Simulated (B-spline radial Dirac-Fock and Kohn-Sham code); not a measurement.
# Compton profile of Ra⁷⁷⁺

System: the Ra⁷⁷⁺ ion in the configuration [Ne] 3s1.

Method: the impulse approximation on configuration-average Dirac-Fock orbitals. Computed with a radial atomic solver. pz is in atomic units of momentum; subshell profiles are per electron, for a selection of subshells; open shells are spread over both j values by their weights.

| pz | J total | J 1s1/2 | J 2s1/2 | J 2p1/2 | J 3s1/2 |
| --- | --- | --- | --- | --- | --- |
| 0 | 0.2161 | 0.00795 | 0.0279 | 0.0135 | 0.0549 |
| 0.8 | 0.2155 | 0.00795 | 0.0278 | 0.0135 | 0.0543 |
| 1 | 0.2151 | 0.00795 | 0.0278 | 0.0135 | 0.0540 |
| 1.2 | 0.2147 | 0.00794 | 0.0277 | 0.0135 | 0.0537 |
| 1.4 | 0.2141 | 0.00794 | 0.0277 | 0.0135 | 0.0532 |
| 1.6 | 0.2135 | 0.00794 | 0.0276 | 0.0135 | 0.0527 |
| 1.8 | 0.2129 | 0.00794 | 0.0276 | 0.0135 | 0.0522 |
| 2 | 0.2121 | 0.00794 | 0.0275 | 0.0135 | 0.0516 |
| 2.5 | 0.2100 | 0.00793 | 0.0273 | 0.0135 | 0.0499 |
| 3 | 0.2074 | 0.00793 | 0.0271 | 0.0135 | 0.0478 |
| 4 | 0.2013 | 0.00791 | 0.0265 | 0.0135 | 0.0430 |
| 5 | 0.1942 | 0.00789 | 0.0257 | 0.0135 | 0.0375 |
| 7 | 0.1787 | 0.00783 | 0.0238 | 0.0134 | 0.0263 |
| 10 | 0.1568 | 0.00771 | 0.0203 | 0.0133 | 0.0132 |
| 15 | 0.1297 | 0.00743 | 0.0138 | 0.0126 | 0.00551 |
| 20 | 0.1071 | 0.00705 | 0.00824 | 0.0113 | 0.00513 |
| 30 | 0.06455 | 0.00613 | 0.00229 | 0.00782 | 0.00250 |
| 40 | 0.03691 | 0.00511 | 0.000842 | 0.00466 | 0.000573 |
| 60 | 0.01438 | 0.00327 | 0.000684 | 0.00143 | 0.000178 |
| 100 | 0.003710 | 0.00120 | 0.000309 | 0.000175 | 9.22e-05 |

J(0) = 0.2161. The 2p3/2 subshell gives the largest part, 29 %.

Mean momentum ⟨p⟩ by subshell (a.u.): 1s1/2 102, 2s1/2 37.2, 2p1/2 48.1, 2p3/2 39.9, 3s1/2 20.6.
